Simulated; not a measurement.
## What each rung costs, and what it gives

Saddle point of CH₃BCl₃F₃Sn, singlet (CH₃Cl₃Sn ([CH3][Sn]([Cl])([Cl])[Cl]) + BF₃ ([F][B]([F])[F]) → CH₃BCl₃F₃Sn ([CH3][B]1([F])[F][Sn]([Cl])([Cl])([Cl])[F]1); bonds formed: B1–C6, F2–Sn5, F3–Sn5; bonds broken: Sn5–C6; bonds weakened to dative contacts: B1–F2, B1–F3), PBE0-D4/def2-TZVP structure:

```json
{"atom": "B1", "x (Å)": "0.0949", "y (Å)": "-1.3662", "z (Å)": "-0.0206"}
{"atom": "F2", "x (Å)": "1.2454", "y (Å)": "-1.0957", "z (Å)": "0.7476"}
{"atom": "F3", "x (Å)": "0.4245", "y (Å)": "-1.1134", "z (Å)": "-1.3698"}
{"atom": "F4", "x (Å)": "-0.4637", "y (Å)": "-2.5542", "z (Å)": "0.2045"}
{"atom": "Sn5", "x (Å)": "0.8006", "y (Å)": "1.0366", "z (Å)": "-0.3270"}
{"atom": "C6", "x (Å)": "-1.1261", "y (Å)": "-0.1375", "z (Å)": "0.4410"}
{"atom": "Cl7", "x (Å)": "-0.3869", "y (Å)": "2.1991", "z (Å)": "-1.9159"}
{"atom": "Cl8", "x (Å)": "0.9906", "y (Å)": "2.2504", "z (Å)": "1.6173"}
{"atom": "Cl9", "x (Å)": "2.9252", "y (Å)": "0.8544", "z (Å)": "-1.1466"}
{"atom": "H10", "x (Å)": "-1.9045", "y (Å)": "-0.4989", "z (Å)": "-0.2337"}
{"atom": "H11", "x (Å)": "-1.2461", "y (Å)": "-0.5070", "z (Å)": "1.4622"}
{"atom": "H12", "x (Å)": "-1.3539", "y (Å)": "0.9325", "z (Å)": "0.5410"}
```

Barriers are electronic and count from the start structure reached by relaxing down the imaginary mode.

Computed with an electronic-structure code (basis: as named in each row); correlated methods freeze the cores. Filled d shells of the heavier atoms are correlated. Core potentials replace the inner electrons of the atoms past krypton. The def2 sets are not built for correlating such inner shells, so the correlated values are less sure here. B3LYP uses VWN-RPA correlation. Extrapolation: Hartree–Fock as exp(−7.88 √X), correlation as X^−2.97.

Times are rough, for one single point on 4 threads of a shared host (AMD EPYC 7R13), with one NVIDIA H100 (or a share of it) where marked.

The estimate by CCSD(T) at an estimated basis limit (MP2 extrapolated from triple and quadruple zeta, plus CCSD(T) − MP2 in triple zeta) is 42.02 kcal/mol.

| method | basis | time (s) | barrier (kcal/mol) | method less estimate |
| --- | --- | --- | --- | --- |
| SPW92 | def2-SVP | 1 | 25.69 | -16.33 |
| PBE-D4 | def2-SVP | 2 | 34.82 | -7.20 |
| r2SCAN0-D4 | def2-TZVPP | 3 (H100) | 40.97 | -1.04 |
| B3LYP-D4 | def2-TZVPP | 3 (H100) | 46.08 | 4.07 |
| PBE0-D4 | def2-SVP | 3 | 37.98 | -4.04 |
| BHLYP-D4 | def2-TZVPP | 3 (H100) | 48.56 | 6.54 |
| wB97M-V | def2-TZVPP | 3 (H100) | 40.33 | -1.69 |
| PBE-QIDH | def2-TZVPP | 3 (H100) | 42.31 | 0.30 |
| SPW92 | def2-TZVPP | 3 (H100) | 29.52 | -12.50 |
| CAM-B3LYP-D4 | def2-TZVPP | 3 (H100) | 45.29 | 3.27 |
| PBE-D4 | def2-TZVPP | 4 (H100) | 38.41 | -3.61 |
| B97M-V | def2-TZVPP | 4 (H100) | 39.22 | -2.80 |
| PBE0-D4 | def2-TZVPP | 4 (H100) | 40.93 | -1.08 |
| r2SCAN-D4 | def2-TZVPP | 4 (H100) | 38.25 | -3.77 |
| BLYP-D4 | def2-TZVPP | 4 (H100) | 44.61 | 2.60 |
| B2PLYP | def2-TZVPP | 4 (H100) | 46.57 | 4.56 |
| CCSD(T) | def2-SVP | 5 (H100) | 43.04 | 1.03 |
| wB97X-V | def2-TZVPP | 5 (H100) | 41.82 | -0.19 |
| RPA on PBE | def2-TZVPP | 5 (H100) | 42.22 | 0.21 |
| MP2 | def2-QZVPP | 6 (H100) | 42.32 | 0.30 |
| wB97M-V | def2-SVP | 10 | 36.78 | -5.23 |
| CCSD(T) | def2-TZVPP | 21 (H100) | 43.36 | 1.34 |

All methods are single points on the PBE0-D4 structures.

T1 diagnostic: at most 0.013.

Ligand swaps between two centres remove the fluorinated layer in thermal atomic layer etching, and scramble precursors in the gas phase.

Labels in which every atom is bracketed show which atoms are joined, not bond orders.
